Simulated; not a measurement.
Ac6+, configuration [Hg] 6p3.

Calculated with a radial shooting solver on a logarithmic mesh with Libxc functionals: Dirac Kohn-Sham, BLYP, spin-unpolarised, spherical densities, point nucleus; open shells fill j = l - 1/2 first.

Energy parts (hartree):
| part | energy |
|---|---|
| total | -25779.8947 |
| kinetic | 31099.1765 |
| electron-nucleus | -65919.0964 |
| Hartree | 9489.8247 |
| exchange-correlation | -449.7995 |

Orbitals (lengths in bohr, moments of r in powers of bohr; <r^-3> diverges for s and p1/2; r(max) is where P^2 peaks):
| orbital | occ. | eigenvalue (hartree) | <r^-3> | <r^4> | r(max) |
|---|---|---|---|---|---|
| 1s1/2 | 2 | -3930.863 | - | 2.327e-07 | 0.008600 |
| 2s1/2 | 2 | -726.7760 | - | 0.00003213 | 0.05100 |
| 2p1/2 | 2 | -699.9984 | - | 0.00001857 | 0.03671 |
| 2p3/2 | 4 | -580.4777 | 31340 | 0.00003334 | 0.04527 |
| 3s1/2 | 2 | -182.9255 | - | 0.001147 | 0.1438 |
| 3p1/2 | 2 | -170.8005 | - | 0.0009796 | 0.1334 |
| 3p3/2 | 4 | -143.5078 | 7661 | 0.001502 | 0.1504 |
| 3d3/2 | 4 | -124.1304 | 1358 | 0.0009599 | 0.1160 |
| 3d5/2 | 6 | -118.5028 | 1065 | 0.001087 | 0.1206 |
| 4s1/2 | 2 | -47.17187 | - | 0.02377 | 0.3208 |
| 4p1/2 | 2 | -41.77376 | - | 0.02447 | 0.3171 |
| 4p3/2 | 4 | -34.77998 | 1981 | 0.03630 | 0.3507 |
| 4d3/2 | 4 | -26.13031 | 326.5 | 0.03906 | 0.3392 |
| 4d5/2 | 6 | -24.83446 | 249.3 | 0.04366 | 0.3490 |
| 4f5/2 | 6 | -13.49858 | 59.87 | 0.05044 | 0.2998 |
| 4f7/2 | 8 | -13.17209 | 56.26 | 0.05330 | 0.3041 |
| 5s1/2 | 2 | -11.90765 | - | 0.4566 | 0.6744 |
| 5p1/2 | 2 | -9.87491 | - | 0.5616 | 0.6970 |
| 5p3/2 | 4 | -8.29717 | 445.0 | 0.8401 | 0.7691 |
| 5d3/2 | 4 | -5.33294 | 59.12 | 1.503 | 0.8421 |
| 5d5/2 | 6 | -5.10216 | 44.63 | 1.690 | 0.8664 |
| 6s1/2 | 2 | -3.62553 | - | 9.408 | 1.434 |
| 6p1/2 | 2 | -3.00933 | - | 13.68 | 1.555 |
| 6p3/2 | 1 | -2.69672 | 89.05 | 19.67 | 1.715 |

The highest occupied level is 6p3/2 at -73.381 eV. For comparison, the ionisation energy in NIST's Atomic Spectra Database is 79 eV (theoretical). In exact Kohn-Sham theory the highest level is minus the ionisation energy, but local and semilocal functionals leave it too shallow, through self-interaction and a potential that decays too fast; potentials with the right tail come closer. The density falls to 0.001 e/bohr^3 at r = 3.20 bohr.

Beside tabulated values, note that spin-unpolarised runs miss the spin-polarisation part of the exchange energy of open shells.

Run time: the calculation behind this took 0.2 s of wall time on one thread (processor not recorded).
